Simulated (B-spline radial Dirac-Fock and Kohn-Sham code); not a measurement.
# X-ray emission lines of Rf¹³⁺

System: the Rf¹³⁺ ion, configuration [Rn] 5f5 (tabulated as the ground configuration, which this calculation does not bear out).

Method: ΔSCF Dirac-Fock with Breit, self-energy and vacuum polarisation, finite nucleus, configuration average. Computed with an atomic code on a B-spline grid. A line energy is the difference of two single-hole energies; the list is a selection of electric-dipole transitions between resolved j subshells. No correlation.

```
 line  energy (eV)  wavelength (Å)
 K-P3     156842.2        0.079050
 K-P2     156806.3        0.079068
 K-O3     156482.5        0.079232
 K-O2     156352.6        0.079298
 K-N3     155215.2        0.079879
 K-N2     154740.7        0.080124
 K-M3     150758.7        0.082240
 K-M2     149058.6        0.083178
 K-L3     133922.2        0.092579
 K-L2     126822.5        0.097762
L1-P3      31025.2         0.39962
L1-P2      30989.3         0.40009
```
